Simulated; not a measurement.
Problem. Name a neutral molecule of C, Cl, N, Si and H with HOMO–LUMO gap (B3LYP/def2-TZVPP) between 6.40 and 6.70 eV and HOMO energy (PBE0/def2-TZVPP) between -7.05 and -6.75 eV (PBE0-D4/def2-TZVP geometry).

Solution. `NC1=C[SiH]1Cl` (6.69 eV, -6.79 eV); `NC([SiH3])[SiH2]Cl` (6.66 eV, -6.93 eV). Other molecules can fit too; these were computed, each in one conformer that needn't be the lowest.

B3LYP here is the variant with VWN-RPA as its local correlation; programs differ in this.

Wall times of runs on species here: PBE0-D4/def2-TZVP relaxation (2 runs), 24 to 48 s each. They ran on 4 threads of Arm Neoverse V1 or Intel Xeon Platinum 8488C. Shared hosts; development build.
